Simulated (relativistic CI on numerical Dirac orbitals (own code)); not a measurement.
## Line list: Electric-dipole lines, Fl54+

Calculated at this level of theory: Dirac-Coulomb-Breit CI, KLI orbitals optimised for each configuration, model QED, unscaled Slater integrals (own radial code, finite nucleus).

Configurations in the expansion (outside the closed core [Ar] 3d10 4s2): 4p6 4d10 4f14, 4p6 4d10 4f13 5s, 4p6 4d10 4f12 5s2, 4p6 4d10 4f13 5p, 4p6 4d10 4f12 5s 5p, 4p6 4d9 4f14 5s, 4p6 4d9 4f13 5s2, 4p6 4d10 4f13 5d, 4p6 4d10 4f12 5s 5d, 4p6 4d10 4f12 5p2, 4p6 4d9 4f13 5s 5p, 4p6 4d9 4f14 5p, 4p6 4d10 4f13 5f, 4p6 4d10 4f12 5p 5d, 4p6 4d8 4f14 5s2, 4p6 4d10 4f13 6s, 4p6 4d10 4f13 5g, 4p6 4d9 4f13 5s 5d, 4p6 4d9 4f13 5p2, 4p6 4d10 4f12 5d2, 4p5 4d10 4f13 5s2, 4p6 4d9 4f14 5d, 4p6 4d10 4f13 6p, 4p6 4d8 4f14 5s 5p, 4p5 4d10 4f14 5s, 4p6 4d9 4f13 5p 5d, 4p6 4d10 4f13 6d, 4p5 4d10 4f13 5s 5p, 4p6 4d9 4f14 5f, 4p6 4d10 4f13 6f, 4p6 4d8 4f14 5s 5d, 4p6 4d8 4f14 5p2, 4p6 4d9 4f13 5d2, 4p5 4d9 4f14 5s2, 4p6 4d10 4f13 7s, 4p6 4d9 4f14 6s. Levels of other configurations are missing.

```csv
λ vac (nm),Lower,Upper,A (s⁻¹),log gf,S velocity/length
1.9165,4p6 4d10 4f13 5s 3F°_3 [5],4p6 4d9 4f14 5s 3D_2 [101],8.55e+12,0.37,0.93
1.9781,4p6 4d10 4f13 5p 3G_5 [13],4p6 4d10 4f13 6s 3F°_4 [344],7.13e+12,0.58,0.98
2.2238,4p6 4d10 4f12 5s2 3H_6 [10],4p6 4d9 4f13 5s2 3G°_5 [249],1.03e+13,0.92,0.90
2.2318,4p6 4d10 4f12 5s2 3F_4 [11],4p6 4d9 4f13 5s2 3D°_3 [250],7.05e+12,0.57,0.92
2.2554,4p6 4d10 4f13 5p 3D_3 [6],4p6 4d9 4f14 5p 3P°_2 [89],7.14e+12,0.44,0.93
2.2581,4p6 4d10 4f13 5s 1F°_3 [3],4p6 4d9 4f14 5s 1D_2 [35],6.24e+12,0.38,0.93
2.2582,4p6 4d10 4f13 5p 3G_4 [7],4p6 4d9 4f14 5p 3F°_3 [90],5.03e+12,0.43,0.92
2.2634,4p6 4d10 4f13 5s 3F°_4 [2],4p6 4d9 4f14 5s 3D_3 [33],5.56e+12,0.48,0.92
2.3176,4p6 4d10 4f12 5s2 3F_4 [11],4p6 4d9 4f13 5s2 3F°_4 [232],4.40e+12,0.50,0.97
2.4453,4p6 4d10 4f12 5s 5p 3G°_5 [38],4p6 4d10 4f12 5s 5d 3H_6 [339],6.82e+12,0.90,1.05
2.4536,4p6 4d10 4f12 5s 5p 5I°_6 [50],4p6 4d10 4f12 5s 5d 5K_7 [390],8.36e+12,1.05,1.07
2.4567,4p6 4d10 4f12 5s 5p 3I°_7 [34],4p6 4d10 4f12 5s 5d 3K_8 [332],8.48e+12,1.12,1.07
2.4645,4p6 4d10 4f13 5p 3D_3 [6],4p6 4d10 4f13 5d 3G°_4 [74],2.97e+12,0.39,1.01
2.4690,4p6 4d10 4f13 5p 3G_4 [7],4p6 4d10 4f13 5d 3G°_4 [74],4.24e+12,0.54,0.98
2.4768,4p6 4d10 4f13 5p 3D_3 [6],4p6 4d10 4f13 5d 3F°_3 [73],5.01e+12,0.51,0.98
2.4853,4p6 4d10 4f13 5p 3G_3 [8],4p6 4d10 4f13 5d 3H°_4 [85],7.08e+12,0.77,1.02
2.4867,4p6 4d10 4f13 5p 3G_4 [7],4p6 4d10 4f13 5d 3H°_5 [72],6.99e+12,0.85,1.02
2.7514,4p6 4d10 4f12 5s2 1I_6 [26],4p6 4d10 4f12 5s 5p 1I°_6 [209],6.75e+12,1.00,1.00
2.7619,4p6 4d10 4f12 5s2 3H_5 [18],4p6 4d10 4f12 5s 5p 3H°_5 [190],5.17e+12,0.81,1.00
2.7626,4p6 4d10 4f12 5s2 3H_6 [10],4p6 4d10 4f12 5s 5p 3H°_6 [139],6.31e+12,0.97,1.00
2.7640,4p6 4d10 4f12 5s 5p 5G°_6 [30],4p6 4d10 4f12 5p2 5H_7 [241],3.70e+12,0.80,1.05
2.7649,4p6 4d10 4f12 5s2 1D_2 [16],4p6 4d10 4f12 5s 5p 1F°_3 [149],6.08e+12,0.69,1.03
2.7655,4p6 4d10 4f12 5s2 3H_4 [28],4p6 4d10 4f12 5s 5p 3H°_4 [229],6.06e+12,0.80,1.00
2.7660,4p6 4d10 4f12 5s2 3F_3 [21],4p6 4d10 4f12 5s 5p 3G°_4 [197],4.76e+12,0.69,1.04
2.7678,4p6 4d10 4f12 5s2 3F_4 [11],4p6 4d10 4f12 5s 5p 3G°_5 [143],5.72e+12,0.86,1.04
2.7745,4p6 4d10 4f12 5s2 3H_4 [28],4p6 4d10 4f12 5s 5p 3I°_5 [228],6.49e+12,0.92,1.05
2.7752,4p6 4d10 4f12 5s2 1G_4 [20],4p6 4d10 4f12 5s 5p 3G°_5 [191],5.46e+12,0.84,1.05
2.7753,4p6 4d10 4f12 5s2 3F_4 [11],4p6 4d10 4f12 5s 5p 3F°_4 [140],4.72e+12,0.69,1.00
2.7775,4p6 4d10 4f12 5s2 3H_5 [18],4p6 4d10 4f12 5s 5p 3I°_6 [184],6.49e+12,0.99,1.06
2.7784,4p6 4d10 4f12 5s2 1I_6 [26],4p6 4d10 4f12 5s 5p 1K°_7 [205],6.21e+12,1.03,1.07
2.7796,4p6 4d10 4f12 5s2 3H_6 [10],4p6 4d10 4f12 5s 5p 3I°_7 [136],6.56e+12,1.06,1.06
2.7828,4p6 4d10 4f12 5s2 3F_4 [11],4p6 4d10 4f12 5s 5p 3D°_3 [138],5.02e+12,0.61,0.97
2.7891,4p6 4d10 4f13 5s 3F°_4 [2],4p6 4d10 4f13 5p 3F_4 [15],2.88e+12,0.48,0.98
2.7894,4p6 4d10 4f12 5s2 1I_6 [26],4p6 4d10 4f12 5s 5p 1H°_5 [202],4.81e+12,0.79,0.95
2.7902,4p6 4d10 4f12 5s2 3H_5 [18],4p6 4d10 4f12 5s 5p 3G°_4 [178],4.35e+12,0.66,0.95
2.7921,4p6 4d10 4f12 5s2 3H_6 [10],4p6 4d10 4f12 5s 5p 3G°_5 [133],4.18e+12,0.73,0.96
2.7975,4p6 4d10 4f13 5s 1F°_3 [3],4p6 4d10 4f13 5p 3F_4 [15],1.99e+12,0.32,1.01
2.7985,4p6 4d10 4f13 5s 3F°_3 [5],4p6 4d10 4f13 5p 3F_3 [24],2.68e+12,0.34,0.97
2.8040,4p6 4d10 4f13 5s 3F°_2 [4],4p6 4d10 4f13 5p 3F_2 [23],3.67e+12,0.33,0.97
2.8142,4p6 4d10 4f13 5s 1F°_3 [3],4p6 4d10 4f13 5p 1F_3 [14],3.54e+12,0.47,0.98
2.8193,4p6 4d10 4f13 5s 3F°_4 [2],4p6 4d10 4f13 5p 3G_5 [13],4.74e+12,0.79,1.02
2.8195,4p6 4d10 4f13 5s 3F°_3 [5],4p6 4d10 4f13 5p 3G_4 [22],4.74e+12,0.71,1.01
2.8290,4p6 4d10 4f13 5s 1F°_3 [3],4p6 4d10 4f13 5p 1D_2 [12],4.03e+12,0.38,0.95
5.3609,4p6 4d10 4f13 5p 3G_4 [22],4p6 4d10 4f13 5d 3H°_5 [105],1.11e+12,0.72,1.03
5.3611,4p6 4d10 4f13 5p 3G_5 [13],4p6 4d10 4f13 5d 3H°_6 [91],1.10e+12,0.79,1.03
```

Terms are leading LS components. Brackets give the number of a level in order of energy, since labels repeat. The list gives strong lines, with weight on those to low levels, among the lowest 400 of 4992 levels, so that lines to higher ones, which can be the strongest, are missing. Levels whose partners in the same complex of configurations lie outside the list can be far off, and so can their lines. Rates are taken at the computed energies, electric ones in the length gauge. A velocity-to-length ratio far from 1 marks an uncertain rate.

At this charge energies of transitions that change n are usually good to better than 1 %, and those within a shell (Δn = 0) to a few per cent.

LS names give the leading component of a level, which can be under half, so a name can repeat, a term be missing and a line seem to break the LS rules.

The run behind this needed 5.1 s of wall time on one thread (processor not recorded).
